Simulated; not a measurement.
```yaml
crystal:
  periodic: [false, false, false]
  atoms:
    - {symbol: Al, position_ang: [-2.293281, 1.349033, 1.499064]}
    - {symbol: Al, position_ang: [0.207815, 2.577375, -0.782588]}
    - {symbol: Al, position_ang: [-1.659865, -0.979830, -0.003780]}
    - {symbol: Al, position_ang: [0.526528, 0.924097, 2.235505]}
    - {symbol: Al, position_ang: [1.407962, -1.954180, 0.578345]}
    - {symbol: Al, position_ang: [-0.644156, -2.822213, -1.934844]}
    - {symbol: Al, position_ang: [1.387702, -0.171348, -1.952504]}
    - {symbol: F, position_ang: [0.204602, -1.355694, -2.840290]}
    - {symbol: F, position_ang: [-0.162674, 0.146666, -0.691247]}
    - {symbol: F, position_ang: [-1.436617, 2.435815, 0.162701]}
    - {symbol: F, position_ang: [-0.362065, -1.759875, 1.207874]}
    - {symbol: F, position_ang: [1.735818, -0.430384, 1.665878]}
    - {symbol: F, position_ang: [1.088232, 2.040549, 0.855875]}
basis:
  gaussian: {orbitals: def2-TZVP, initial_orbitals: start.molden}
magnetization: {spin_polarized: true, initial_magnetization: 1}
hamiltonian: {xc: pbe0, dispersion: d4}
scf: {omitted_lower_state_checks: [starts]}
output: {orbitals: {seedname: orbitals}}
```

The file start.molden holds the orbitals of an earlier run on this structure, at another level or in another basis.

```sh
$ dft run in.yaml --threads 4 --pin off --events-out ev --progress --plain --max-ram 6963MiB
```

(1) Does this run fit into the memory that it is given?

## Answers

(1) No. It has 445 basis functions, and the program plans for 8 GiB where 7 GiB are given.

The PBE0-D4/def2-TZVP single point behind this (13 atoms in its input) lasted 7.5 s of wall time on 4 threads of Arm Neoverse V2. The host was shared, so the time is rough. The program was a development build.
